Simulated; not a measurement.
`C=[CH][GeH]([OH])[SH]` and `[OH][GeH]([SH])[SeH]` differ in one atom or group.

PBE0-D4/def2-TZVP geometries, multiplicity 1. Each molecule was computed in one conformer, which needn't be the lowest.

Scalar relativity is left out up to krypton. Spin–orbit coupling is left out; it splits and shifts lone-pair levels of the heavy atoms by tenths of an eV.

```csv
property,`C=[CH][GeH]([OH])[SH]`
"ideal-gas entropy at 298 K and 1 bar (rigid rotor, harmonic PBE0-D4/def2-TZVP) / J/(mol·K)",373
HOMO energy (PBE/def2-TZVPP) / eV,-6.20
size of the dipole moment (B3LYP/def2-TZVPP) / D,0.72
HOMO–LUMO gap (ωB97M-V/def2-TZVPP) / eV,11.06
size of the dipole moment (ωB97M-V/def2-TZVPP) / D,0.72
HOMO energy (B3LYP/def2-TZVPP) / eV,-7.20
```

(1) Give the same properties after the change, and the shifts. (Estimate.)

## Answers

(1) Computed: 
```tsv
property	`[OH][GeH]([SH])[SeH]`	shift
ideal-gas entropy at 298 K and 1 bar (rigid rotor, harmonic PBE0-D4/def2-TZVP) / J/(mol·K)	375	2
HOMO energy (PBE/def2-TZVPP) / eV	-6.17	0.03
size of the dipole moment (B3LYP/def2-TZVPP) / D	0.84	0.12
HOMO–LUMO gap (ωB97M-V/def2-TZVPP) / eV	10.68	-0.38
size of the dipole moment (ωB97M-V/def2-TZVPP) / D	0.86	0.14
HOMO energy (B3LYP/def2-TZVPP) / eV	-7.11	0.09
```

With PBE0 the HOMO rises by 0.10 eV and the LUMO falls by 0.09 eV, so the gap narrows by about 0.19 eV. PBE moves the HOMO by 0.03 eV and ωB97M-V by 0.12 eV. The zero-point energy changes by -89.9 kJ/mol with -9 modes. Dipoles are sizes alone; their direction can turn.

Positive LUMOs are unbound, so they and the gaps depend on the basis.

B3LYP here is the variant with VWN-RPA as its local correlation; programs differ in this.

Wall times of runs on species here (8 to 11 atoms): PBE0-D4/def2-TZVPP single point (2 runs), 1.6 to 4.4 s each; B97M-V/def2-TZVPP single point (2 runs), 3.4 to 12 s each; wB97M-V/def2-TZVPP single point (2 runs), 4.9 to 16 s each; PBE0-D4/def2-TZVP relaxation (2 runs), 20 to 41 s each; PBE0-D4/def2-TZVP vibrational analysis (2 runs), 85 s to 2.9 min each. They ran on 4 threads of AMD EPYC 9R45 (where recorded). Some hosts were shared, so the times are rough. The program was a development build.
